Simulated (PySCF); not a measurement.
Mayer bond orders and bond lengths

C7H16NP.
Atom-mapped SMILES: `[CH2:1]=[CH:2][CH2:3][P:4]([CH3:5])[CH2:6][N:7]([CH3:8])[CH3:9]` (hydrogens: H10, H11 on C1; H12 on C2; H13, H14 on C3; H15, H16, H17 on C5; H18, H19 on C6; H20, H21, H22 on C8; H23, H24, H25 on C9)

Structure used (GFN2-xTB), in Å, numbered top down from 1:
```xyz
25
C7H16NP angstrom
C      2.7081   -0.4758    2.0960
C      2.7406   -0.5753    0.7792
C      2.2777    0.4864   -0.1532
P      0.7728   -0.0985   -1.1116
C      0.2587    1.5312   -1.8145
C     -0.4103   -0.1121    0.3323
N     -1.7751   -0.1470   -0.1453
C     -2.0800   -1.4095   -0.7811
C     -2.7179    0.1569    0.9110
H      2.3527    0.4156    2.5876
H      3.0387   -1.2735    2.7389
H      3.0992   -1.4817    0.3084
H      3.0494    0.6958   -0.8999
H      2.0410    1.4086    0.3846
H      0.2877    2.3153   -1.0591
H      0.9160    1.7917   -2.6420
H     -0.7582    1.4279   -2.1870
H     -0.1655   -0.9723    0.9831
H     -0.2629    0.8049    0.9131
H     -3.0868   -1.3697   -1.1950
H     -2.0151   -2.2612   -0.0858
H     -1.3707   -1.5719   -1.5936
H     -2.6856   -0.5744    1.7341
H     -2.5007    1.1451    1.3154
H     -3.7247    0.1677    0.4953
```

Bond orders from the PBE0/pcSseg-1 density (PySCF). Isolated species at its GFN2-xTB geometry (one conformer only).

(1) Where do the orders between heavy atoms depart from those drawn in the SMILES?

(2) Give the Mayer order of every bond between heavy atoms, beside its length.

Answers

(1) The largest departure is 0.064, at P4–C6 (drawn single, 0.936).

(2) 
| bond | drawn as | length (Å) | Mayer order |
| --- | --- | --- | --- |
| C1–C2 | double | 1.321 | 1.971 |
| C2–C3 | single | 1.487 | 1.036 |
| C3–P4 | single | 1.878 | 0.948 |
| P4–C5 | single | 1.848 | 0.986 |
| P4–C6 | single | 1.867 | 0.936 |
| C6–N7 | single | 1.446 | 0.963 |
| N7–C8 | single | 1.446 | 0.969 |
| N7–C9 | single | 1.448 | 0.982 |

By pair of heavy elements: C–C: lowest C2–C3 (1.036, 1.487 Å), highest C1–C2 (1.971, 1.321 Å). C–P: lowest P4–C6 (0.936, 1.867 Å), highest P4–C5 (0.986, 1.848 Å). C–N: all 3 within 0.02 of one another (0.963 to 0.982).

Question: And the bonds to hydrogen?

Answer: C–H: 0.93 to 0.97 (16 bonds).

Question: Sum the orders of all bonds at each heavy atom with more than one neighbour and set the sums beside the valence in the SMILES.

Answer: C1 3.880 (drawn 4), C2 3.961 (drawn 4), C3 3.852 (drawn 4), P4 2.870 (drawn 3), C5 3.841 (drawn 4), C6 3.760 (drawn 4), N7 2.914 (drawn 3), C8 3.838 (drawn 4), C9 3.868 (drawn 4). Orders between atoms that aren't bonded are not in these sums.

The Mayer order sums products of elements of PS (density times overlap matrix) between the two atoms' basis functions, so it depends on the basis set.

Time and hardware: the PBE0/pcSseg-1 NMR shielding run behind this (25 atoms in its input) took 67 s of wall time on one thread of Arm Neoverse V1, with a peak memory of 1.1 GiB. The host was shared, so the time is rough.
